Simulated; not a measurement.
Nudged elastic band run: C$_{2}$H$_{4}$AlSi, charge -1

Input:

```yaml
crystal:
  periodic: [false, false, false]
  atoms:
    - { symbol: C, position_ang: [1.935854, -2.263941, 2.019279] }
    - { symbol: C, position_ang: [1.596839, -1.287969, 1.284113] }
    - { symbol: Al, position_ang: [1.084308, 0.117442, 0.21951] }
    - { symbol: Si, position_ang: [-1.22859, 0.446133, -0.63268] }
    - { symbol: H, position_ang: [2.02912, 1.315023, -0.30421] }
    - { symbol: H, position_ang: [-1.867121, 1.736942, -0.171363] }
    - { symbol: H, position_ang: [-1.314667, 0.549376, -2.138896] }
    - { symbol: H, position_ang: [-2.235733, -0.613015, -0.275754] }
total_charge: -1
basis:
  gaussian: { orbitals: def2-SVP }
hamiltonian:
  xc: b3lyp
  dispersion: d4
neb:
  order_check: false
  images: 7
  f_tol: 0.03
  max_iterations: 42
  initial_path: idpp
  final_atoms:
    - { symbol: C, position_ang: [2.36372223, -2.49352756, 1.08563644] }
    - { symbol: C, position_ang: [1.77876852, -1.38538797, 0.8919441] }
    - { symbol: Al, position_ang: [0.91168013, 0.20720402, 0.60061994] }
    - { symbol: Si, position_ang: [-1.20406845, 0.43576037, -0.68945041] }
    - { symbol: H, position_ang: [1.37634478, 1.65705786, 1.12923941] }
    - { symbol: H, position_ang: [-1.1295064, 1.45070681, -1.80754336] }
    - { symbol: H, position_ang: [-1.73266667, -0.80782317, -1.3515431] }
    - { symbol: H, position_ang: [-2.36426414, 0.93600065, 0.141096] }
```

Run as:

```bash
$ dft run input.yaml --threads 1 --pin off --max-ram 2048MiB --backend cpu --events-out ev --progress --plain --runs-dir out
```

Output, in part (warnings, iteration lines, the closing report on the highest movable image, with atoms numbered from 0):

```
NEB end point (image 0): max|allowed force component| = 1.333e-2 eV/Å (the criterion of neb.relax_end_points is 1.000e-2)
NEB end point (image 8): max|allowed force component| = 5.470e-3 eV/Å (the criterion of neb.relax_end_points is 1.000e-2)
NEB iter   1: max|band force component| = 5.463e-1 eV/Å  barrier→ = 0.0285 eV  barrier← = 0.0284 eV  Δτ_max = 0.0702 Å  (239 SCF iters)
NEB iter   2: max|band force component| = 9.511e-2 eV/Å  barrier→ = 0.0126 eV  barrier← = 0.0125 eV  CI = image 4  Δτ_max = 0.0449 Å  (215 SCF iters)
NEB iter   3: max|band force component| = 5.198e-2 eV/Å  barrier→ = 0.0083 eV  barrier← = 0.0083 eV  CI = image 4  Δτ_max = 0.0515 Å  (200 SCF iters)
NEB iter   4: max|band force component| = 4.580e-2 eV/Å  barrier→ = 0.0061 eV  barrier← = 0.0060 eV  CI = image 4  Δτ_max = 0.0291 Å  (202 SCF iters)
NEB iter   5: max|band force component| = 3.074e-2 eV/Å  barrier→ = 0.0056 eV  barrier← = 0.0055 eV  CI = image 4  Δτ_max = 0.0054 Å  (199 SCF iters)
NEB iter   6: max|band force component| = 1.155e-2 eV/Å  barrier→ = 0.0055 eV  barrier← = 0.0054 eV  CI = image 4  Δτ_max = 0.0000 Å  (335 SCF iters)
Total energy: -16607.04243917 eV, -610.2975529817 hartree
Atom 0 at     2.360007    -2.545559     0.805936 Å, force    -0.004306    -0.002585    -0.002429 eV/Å
Atom 1 at     1.810232    -1.411144     0.669465 Å, force     0.011444    -0.006239     0.005694 eV/Å
Atom 2 at     1.004824     0.226794     0.468732 Å, force    -0.007085     0.007106    -0.003022 eV/Å
Atom 3 at    -1.269788     0.476433    -0.514742 Å, force     0.001629    -0.002280    -0.000299 eV/Å
Atom 4 at     1.629186     1.654346     0.875275 Å, force     0.000217     0.002550     0.000119 eV/Å
Atom 5 at    -1.815716     1.885306    -0.544218 Å, force     0.000023     0.003760     0.001089 eV/Å
Atom 6 at    -1.373391     0.024836    -1.950339 Å, force    -0.000283    -0.000520    -0.002454 eV/Å
Atom 7 at    -2.345345    -0.311020     0.189889 Å, force    -0.001639    -0.001792     0.001302 eV/Å
Dipole moment:    -1.025128     1.152789    -0.342837 e Å
```

The run converged. The top lies less than 8 meV above the higher end, about what the thresholds resolve: that end is a shoulder or a very shallow well. A vibrational analysis at the climbing image gives one clearly imaginary mode, 41i cm⁻¹: a first-order saddle point. Limits of this set-up: an anion without diffuse functions, the dipole of an ion depends on the origin.

Final band (atoms are numbered from 1 in the order of the input):

```csv
image,path coordinate (Å),energy (eV),dihedral C2–Al3–Si4–H7 (°)
0,0.00,0.000,-124
1,0.48,0.001,-108
2,0.95,0.002,-93
3,1.43,0.004,-78
4,1.90,0.005,-63
5,2.37,0.005,-48
6,2.84,0.003,-34
7,3.32,0.001,-19
8,3.79,0.000,-5
```

Run time: 2.3 min on 1 thread of Arm Neoverse V2, on a shared host, peak memory 0.16 GiB.
